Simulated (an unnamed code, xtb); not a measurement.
**C4H5BrF2: 10 structures ranked**

10 gas-phase structures of C4H5BrF2, from a drawn sample of its isomers (lower ones may exist). Each was relaxed with GFN2-xTB; where two conformers were screened, the lower at r2SCAN-D4/def2-SVP is listed:

A. `FC[C@H](F)/C=C/Br`, a singlet
B. `F/C=C\C[C@H](F)Br`, a singlet
C. `CC/C(F)=C(/F)Br`, a singlet
D. `FC(F)[C@@H]1C[C@H]1Br`, a singlet
E. `C/C=C(\F)[C@H](F)Br`, a singlet
F. `FC/C=C(/Br)CF`, a singlet
G. `C=CCC(F)(F)Br`, a singlet
H. `C/C=C/C(F)(F)Br`, a singlet
I. `C=C(Br)CC(F)F`, a singlet
J. `C=C(F)[C@H](F)CBr`, a singlet

Q: Estimate their order in r2SCAN-D4/def2-SVP energy at these geometries, lowest first.

A: Calculated order at r2SCAN-D4/def2-SVP: H (0.000), I (0.076), G (0.115), D (0.246), E (0.386), J (0.400), B (0.402), C (0.597), A (0.621), F (0.712) eV. Less than 1 kcal/mol parts I and G; E and J; J and B; C and A, so the order within those pairs means little. CCSD(T)/def2-SVP + ΔMP2/def2-TZVPP after further relaxation puts I lowest instead.

Energies above the lowest of each column, in eV; the last columns are at B3LYP-D3(BJ)/def2-SVP geometries and were run for some of them only (a dash: not run or not comparable):

```tsv
structure	GFN2-xTB	HF/STO-3G	r2SCAN-D4/def2-SVP	B3LYP-D3(BJ)/def2-SVP	CCSD(T)/def2-SVP + ΔMP2/def2-TZVPP
H	0.109	0.042	0.000	0.000	0.116
I	0.048	0.218	0.076	0.011	0.000
G	0.265	0.165	0.115	0.087	0.131
D	0.000	0.098	0.246	0.327	–
E	0.223	0.269	0.386	0.274	0.402
J	0.311	0.433	0.400	0.325	0.359
B	0.270	0.338	0.402	–	–
C	0.248	0.000	0.597	–	–
A	0.275	0.558	0.621	–	–
F	0.228	0.670	0.712	–	–
```

CCSD(T)/def2-SVP + ΔMP2/def2-TZVPP puts I lowest of those it was run on; GFN2-xTB picks D, HF/STO-3G picks C, r2SCAN-D4/def2-SVP picks H. CCSD(T)/def2-SVP + ΔMP2/def2-TZVPP orders those it was run on as I (0.000), H (0.116), G (0.131), J (0.359), E (0.402) eV. Less than 1 kcal/mol parts H and G, so the order within that pair means little. Flexible structures stand in one conformer each, not always the lowest. Frequencies (GFN2-xTB) were run for E, G, H, I, J alone. ΔMP2 is the change of the MP2 energy from the smaller to the larger basis.

Over these structures GFN2-xTB departs from r2SCAN-D4/def2-SVP by 0.160 eV on average once a common shift is removed. The r2SCAN-D4/def2-SVP energy: about 2.2 s on a shared host (unnamed code, xtb 6.7.1).

Hardware used for the timed runs behind this: 4 threads of Arm Neoverse V1. The machines were shared with other jobs. The unnamed code was a development build.
